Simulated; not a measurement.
Results of a calculation; reference values are marked as such.
V3+, 20 electrons, occupied as [Ar] 3d1.5 4p0.5 (fractional occupations, a model configuration). Level of theory: scalar-relativistic Kohn-Sham, SCAN, spin-polarised, spherical densities, finite nucleus; open shells are filled with parallel spins first; meta-GGA in the generalised Kohn-Sham scheme; Fermi nuclear charge, rms radius 3.6002 fm (a radial shooting solver on a logarithmic mesh with Libxc functionals).

Unscreened Slater integrals over Kohn-Sham orbitals (eV). They are taken over the spin-up orbitals.

| integral | value |
|---|---|
| F0(4p,4p) | 8.6509 |
| F2(4p,4p) | 4.6712 |
| F0(4p,3d) | 10.879 |
| F2(4p,3d) | 2.8804 |
| G1(4p,3d) | 1.1358 |
| G3(4p,3d) | 1.0217 |
| F0(4p,3p) | 11.064 |
| F2(4p,3p) | 2.5200 |
| G0(4p,3p) | 0.65054 |
| G2(4p,3p) | 0.77344 |
| F0(4p,3s) | 11.124 |
| G1(4p,3s) | 0.77748 |
| F0(3d,3d) | 21.920 |
| F2(3d,3d) | 10.423 |
| F4(3d,3d) | 6.5439 |
| F0(3d,3p) | 23.289 |
| F2(3d,3p) | 11.247 |
| G1(3d,3p) | 13.948 |
| G3(3d,3p) | 8.5208 |
| F0(3d,3s) | 23.854 |
| G2(3d,3s) | 10.698 |
| F0(3p,3p) | 25.010 |
| F2(3p,3p) | 12.637 |
| F0(3p,3s) | 25.648 |
| G1(3p,3s) | 17.108 |
| F0(3s,3s) | 26.349 |

Derived for the open shells (J is the average intra-shell exchange parameter used in DFT+U). 3d: Racah B = F2/49 - 5 F4/441 = 0.1385 eV, C = 35 F4/441 = 0.5194 eV, C/B = 3.75, F4/F2 = 0.628, J = (F2 + F4)/14 = 1.212 eV. 4p: J = F2/5 = 0.9342 eV.

Timing: the calculation behind this took 0.15 s of wall time on one thread of Arm Neoverse V2. The host was shared with other jobs, which can slow a run.
